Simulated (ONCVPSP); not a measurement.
## Scattering properties, ONCV potential for molybdenum (Mo)

| Quantity | Value |
| --- | --- |
| Element | molybdenum (Mo) |
| Generator | ONCVPSP 4.0.1 |
| Type | optimised norm-conserving Vanderbilt (ONCV) |
| Functional | PBEsol |
| Relativity | scalar-relativistic |
| Frozen core | [Kr] |
| Valence charge | 6 |
| Reference configuration | 4d5 5s1 |
| Partial waves | 5s: rc 2.45 bohr, ncon 3, nbas 7, qcut 2.2 1/bohr, local; p scattering state at 0.36 Ha: rc 2.70 bohr, ncon 4, nbas 9, qcut 2.8 1/bohr, 2 projectors, debl 1.2 Ha; 4d: rc 2.55 bohr, ncon 4, nbas 9, qcut 5.3 1/bohr, 2 projectors, debl 3.4 Ha |
| Local potential | the s channel |
| Core correction | Teter function, fcfact 3.5, rcfact 1.5 |

In the p channel the program set the typed energies aside and used 0.050, 1.250 Ha.

The phase is arctan(r·R′/R) of the radial function R(r), unwrapped; energies in Ha, scanned from -2 to 5 Ha. A pole is an energy at which the radial function vanishes at the test radius. The pseudo phase is shifted by a multiple of π to meet the all-electron one at the reference energy, and phase errors are pseudo minus all-electron; the curves can meet again beyond the range given. Levels narrower than the energy grid can be missing from the lists of poles.

```csv
channel,radius (bohr),reference energy (Ha),"poles, all-electron","poles, pseudo",unbroken range about the reference energy with phases within 0.05 rad,phase error 1 Ha above the reference energy (rad)
s,2.49,-0.15,1.65,"1.27, 4.29",below 1.1,-0.037
p,2.74,0.05,"-1.38, 1.66",1.65,-1.1 to 2.4,-0.000
d,2.58,-0.14,"0.14, 3.19","0.15, 3.19",below 0.7,+0.093
```

Phases in the s channel:

```json
{"E (Ha)": "-1.98", "all-electron": "1.327", "pseudo": "1.278"}
{"E (Ha)": "-1.80", "all-electron": "1.294", "pseudo": "1.256"}
{"E (Ha)": "-1.62", "all-electron": "1.260", "pseudo": "1.229"}
{"E (Ha)": "-1.44", "all-electron": "1.222", "pseudo": "1.194"}
{"E (Ha)": "-1.26", "all-electron": "1.175", "pseudo": "1.150"}
{"E (Ha)": "-1.08", "all-electron": "1.113", "pseudo": "1.089"}
{"E (Ha)": "-0.90", "all-electron": "1.026", "pseudo": "1.004"}
{"E (Ha)": "-0.72", "all-electron": "0.895", "pseudo": "0.875"}
{"E (Ha)": "-0.54", "all-electron": "0.680", "pseudo": "0.664"}
{"E (Ha)": "-0.36", "all-electron": "0.316", "pseudo": "0.307"}
{"E (Ha)": "-0.18", "all-electron": "-0.211", "pseudo": "-0.211"}
{"E (Ha)": "0.00", "all-electron": "-0.694", "pseudo": "-0.698"}
{"E (Ha)": "0.18", "all-electron": "-0.999", "pseudo": "-1.011"}
{"E (Ha)": "0.36", "all-electron": "-1.179", "pseudo": "-1.199"}
{"E (Ha)": "0.54", "all-electron": "-1.293", "pseudo": "-1.319"}
{"E (Ha)": "0.72", "all-electron": "-1.371", "pseudo": "-1.403"}
{"E (Ha)": "0.90", "all-electron": "-1.428", "pseudo": "-1.467"}
{"E (Ha)": "1.08", "all-electron": "-1.472", "pseudo": "-1.520"}
{"E (Ha)": "1.26", "all-electron": "-1.508", "pseudo": "-1.567"}
{"E (Ha)": "1.44", "all-electron": "-1.539", "pseudo": "-1.614"}
{"E (Ha)": "1.62", "all-electron": "-1.566", "pseudo": "-1.665"}
{"E (Ha)": "1.80", "all-electron": "-1.591", "pseudo": "-1.729"}
{"E (Ha)": "1.98", "all-electron": "-1.616", "pseudo": "-1.822"}
{"E (Ha)": "2.16", "all-electron": "-1.641", "pseudo": "-1.991"}
{"E (Ha)": "2.34", "all-electron": "-1.668", "pseudo": "-2.416"}
{"E (Ha)": "2.52", "all-electron": "-1.697", "pseudo": "-3.465"}
{"E (Ha)": "2.70", "all-electron": "-1.732", "pseudo": "-4.136"}
{"E (Ha)": "2.88", "all-electron": "-1.775", "pseudo": "-4.370"}
{"E (Ha)": "3.06", "all-electron": "-1.832", "pseudo": "-4.480"}
{"E (Ha)": "3.24", "all-electron": "-1.916", "pseudo": "-4.545"}
{"E (Ha)": "3.42", "all-electron": "-2.053", "pseudo": "-4.590"}
{"E (Ha)": "3.60", "all-electron": "-2.310", "pseudo": "-4.623"}
{"E (Ha)": "3.78", "all-electron": "-2.841", "pseudo": "-4.651"}
{"E (Ha)": "3.96", "all-electron": "-3.582", "pseudo": "-4.674"}
{"E (Ha)": "4.14", "all-electron": "-4.043", "pseudo": "-4.695"}
{"E (Ha)": "4.32", "all-electron": "-4.264", "pseudo": "-4.715"}
{"E (Ha)": "4.50", "all-electron": "-4.385", "pseudo": "-4.735"}
{"E (Ha)": "4.68", "all-electron": "-4.459", "pseudo": "-4.757"}
{"E (Ha)": "4.86", "all-electron": "-4.510", "pseudo": "-4.780"}
```

The ONCVPSP run behind this needed 4.4 s on one thread (processor not recorded).
